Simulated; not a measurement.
Ionisation ladder of radium, from Ra to Ra12+. Each ion is in the ground configuration listed by NIST, and IE = E(next ion) - E(this ion). Calculated with a radial shooting solver on a logarithmic mesh with Libxc functionals: Dirac Kohn-Sham, BLYP, spin-unpolarised, spherical densities, finite nucleus; open shells are shared between the two j in proportion to 2j + 1; Fermi nuclear charge, rms radius 5.7211 fm.

| species | configuration | E (hartree) | IE, Delta-SCF (eV) | -e(HOMO) (eV) | HOMO | <r> HOMO (bohr) | IE, NIST (eV) | kind | error (eV) |
|---|---|---|---|---|---|---|---|---|---|
| Ra | [Rn] 7s2 | -25039.9313 | 5.355 | 3.131 | 7s1/2 | 4.74 | 5.278 | exp. | +0.077 |
| Ra+ | [Rn] 7s1 | -25039.7345 | 10.189 | 7.688 | 7s1/2 | 4.30 | 10.147 | exp. | +0.042 |
| Ra2+ | [Rn] | -25039.3600 | 33.981 | 26.893 | 6p3/2 | 2.14 | 31 | theory | +2.981 |
| Ra3+ | [Hg] 6p5 | -25038.1113 | 44.676 | 37.157 | 6p3/2 | 2.06 | 41 | theory | +3.676 |
| Ra4+ | [Hg] 6p4 | -25036.4695 | 55.875 | 47.955 | 6p3/2 | 2.00 | 53 | theory | +2.975 |
| Ra5+ | [Hg] 6p3 | -25034.4161 | 67.518 | 59.221 | 6p3/2 | 1.94 | 64 | theory | +3.518 |
| Ra6+ | [Hg] 6p2 | -25031.9348 | 79.559 | 70.901 | 6p3/2 | 1.89 | 82 | theory | -2.441 |
| Ra7+ | [Hg] 6p1 | -25029.0111 | 91.966 | 82.957 | 6p3/2 | 1.84 | 97 | theory | -5.034 |
| Ra8+ | [Hg] | -25025.6314 | 128.25 | 120.92 | 6s1/2 | 1.53 | 124 | theory | +4.3 |
| Ra9+ | [Xe] 4f14 5d10 6s1 | -25020.9181 | 143.15 | 135.64 | 6s1/2 | 1.51 | 140 | theory | +3.1 |
| Ra10+ | [Xe] 4f14 5d10 | -25015.6576 | 208.25 | 194.62 | 5d5/2 | 0.973 | 205 | theory | +3.4 |
| Ra11+ | [Xe] 4f14 5d9 | -25008.0044 | 231.12 | 217.12 | 5d5/2 | 0.958 | 227 | theory | +4.1 |
| Ra12+ | [Xe] 4f14 5d8 | -24999.5109 | 254.51 | 240.15 | 5d5/2 | 0.943 | 250 | theory | +4.5 |

Reference values: NIST Atomic Spectra Database (exp. = measured, semi-emp. = semi-empirical, theory = theoretical value adopted there). Errors are taken from the NIST values before rounding. The ionisation energy per charge of the ion left behind rises most, in proportion, at Ra2+ ([Rn]), from 5.095 to 11.327 eV. Spin polarisation and multiplet splitting are left out, so open shells lie too high by an amount that depends on their filling. Sharing an open shell by 2j + 1 raises it above the true ground level by a part of the spin-orbit splitting, which enters the differences from NIST.

Beside tabulated values, note that spin-unpolarised runs miss the spin-polarisation part of the exchange energy of open shells.

Timing: 14 timed runs behind this took 0.2 to 5.4 s of wall time each (median 0.22 s), on one thread (processor not recorded).
